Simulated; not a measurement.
One start relaxed at several levels (unnamed code in def2-TZVP with def2 ECPs; correlated levels with the program's default frozen cores; r2SCANh unrestricted, CAM-B3LYP unrestricted, MP2 restricted, CCSD(T) restricted): [CdI]+, multiplicity 1.

```xyz
2

Cd    -0.8227    -0.6616    -0.7190
I      0.8227     0.6616     0.7190
```
Charge +1, spin multiplicity 1.

MP2 started from a stationary point reached with r2SCANh/def2-TZVP with def2 ECPs; CCSD(T) started from a stationary point reached with r2SCANh/def2-TZVP with def2 ECPs. Bonds are judged by distance (1.2 times the sum of covalent radii, 1.32 for bridging hydrogen, 1.5 where pieces are held stiffly; atoms across a flat four-ring of two O, N, S or halogen bridges, and doubly bridged s-block atoms, are not joined).

```json
[
 {"level": "r2SCANh", "first stationary point": "minimum", "lowering from it (kcal/mol)": "0.0", "final structure": "same bonds", "point group": "C∞v", "Cd–I bonds (Å)": "2.550", "lowest mode (cm⁻¹)": "220", "rough cost (core-s, shared machine)": "70"},
 {"level": "CAM-B3LYP", "first stationary point": "minimum", "lowering from it (kcal/mol)": "0.0", "final structure": "same bonds", "point group": "C∞v", "Cd–I bonds (Å)": "2.559", "lowest mode (cm⁻¹)": "218", "rough cost (core-s, shared machine)": "60"},
 {"level": "MP2", "first stationary point": "minimum", "lowering from it (kcal/mol)": "0.0", "final structure": "same bonds", "point group": "C∞v", "Cd–I bonds (Å)": "2.534", "lowest mode (cm⁻¹)": "226", "rough cost (core-s, shared machine)": "70 (from a pre-relaxed start)"},
 {"level": "CCSD(T)", "first stationary point": "minimum", "lowering from it (kcal/mol)": "0.0", "final structure": "same bonds", "point group": "C∞v", "Cd–I bonds (Å)": "2.573", "lowest mode (cm⁻¹)": "210", "rough cost (core-s, shared machine)": "2000 (from a pre-relaxed start)"}
]
```

No other multiplicity that converged ends lower. Spin–orbit coupling is left out, which matters for heavy atoms.
r2SCANh, CAM-B3LYP: At the end point <S²> = 0.00.
CCSD(T): Frozen orbitals beyond the core potentials: 4.
